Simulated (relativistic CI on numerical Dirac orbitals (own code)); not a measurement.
Radial Dirac CI calculation of Yb IV.

Command:

```sh
python run_levels.py task.json out
```

Input:

```
atom Yb  Z=70  charge=3  electrons=67
nucleus A=174  rms_radius_fm=5.3108
hamiltonian dirac-coulomb  breit=on  qed=on  c_scale=1
orbitals kli  potential=per-configuration
slater_scale 1
correlation none
mixing on
grid step=0.0125 r_max=50.3
scf mixing=0.4 start=green max_iterations=150 tolerance=1e-05 node_fill=0.05
configurations
  [Xe] 4f13
  [Xe] 4f12 5d
end
```

Output:

```
SCF 1: [Xe] 4f13
 iter      energy (Ha)   residual   last orbital (Ha)
    1    -14013.907869   3.77e+00     -4.81998
    2    -14063.742465   7.87e-01     -2.95329
    3    -14065.637312   2.54e-01     -2.52048
    4    -14066.103852   1.91e-01     -2.50985
    5    -14066.171661   7.58e-02     -2.40201
    6    -14066.208769   1.01e-02     -2.41821
    7    -14066.207861   9.38e-03     -2.42456
    8    -14066.206055   1.35e-03     -2.42399
    9    -14066.205912   7.32e-04     -2.42393
   10    -14066.205757   1.71e-05     -2.42380
   11    -14066.205760   3.98e-06     -2.42379
SCF 2: [Xe] 4f12 5d
 iter      energy (Ha)   residual   last orbital (Ha)
    1    -14018.641843   3.56e+00     -2.88632
    2    -14063.241490   8.18e-01     -1.58429
    3    -14065.336434   2.34e-01     -1.24789
    4    -14065.639318   3.32e-01     -1.23339
    5    -14065.849526   1.02e-02     -1.16546
    6    -14065.843591   1.60e-02     -1.16691
    7    -14065.847825   2.70e-04     -1.16757
    8    -14065.847903   3.40e-04     -1.16707
    9    -14065.847935   9.90e-05     -1.16716
   10    -14065.847954   1.78e-05     -1.16718
   11    -14065.847951   5.62e-08     -1.16718
orbital energies (Ha): 4p3/2 -13.5950  4d3/2 -8.4228  4d5/2 -8.0885  5s -3.5436  5p1/2 -2.6674  5p3/2 -2.4238  4f5/2 -1.7847  4f7/2 -1.7336
configuration averages (Ha): Dirac-Coulomb, Breit, QED
  4f13                        -14066.205760   14.140321    9.551749
  4f12 5d                     -14065.847951   14.144481    9.552476
levels: no., configuration, term, J, E (cm-1), weight
   1 4f13                   2F*  7/2              0.0  1.00
   2 4f13                   2F*  5/2          10207.6  1.00
   3 4f12 5d                4F   9/2          52275.7  0.88
   4 4f12 5d                2K   15/2         56379.3  0.51
   5 4f12 5d                4G   11/2         57138.8  0.83
   6 4f12 5d                4K   17/2         58228.5  0.99
   7 4f12 5d                4F   7/2          58389.9  0.73
   8 4f12 5d                4H   13/2         60586.7  0.41
   9 4f12 5d                4G   9/2          62614.5  0.54
  10 4f12 5d                2H   11/2         63137.4  0.43
  11 4f12 5d                4I   15/2         63299.0  0.82
  12 4f12 5d                4H   13/2         63549.9  0.45
  13 4f12 5d                2F   5/2          63878.4  0.40
  14 4f12 5d                2F   7/2          64857.2  0.25
lowest total energy -14042.533622 Ha
end: converged
```

Against the reference input this run has: SCF tolerance 1e-05. The reference run ends at -14042.533621 Ha with Breit and QED terms. The change (SCF tolerance 1e-05) leaves the energy and the levels as they were.

With so few configurations and no correlation, terms lie too far apart (by 10 to 50 % or more near neutrality), their order can be wrong, and levels of other configurations are missing. Levels that differ in their count of f electrons can be misplaced by tens of thousands of cm⁻¹.
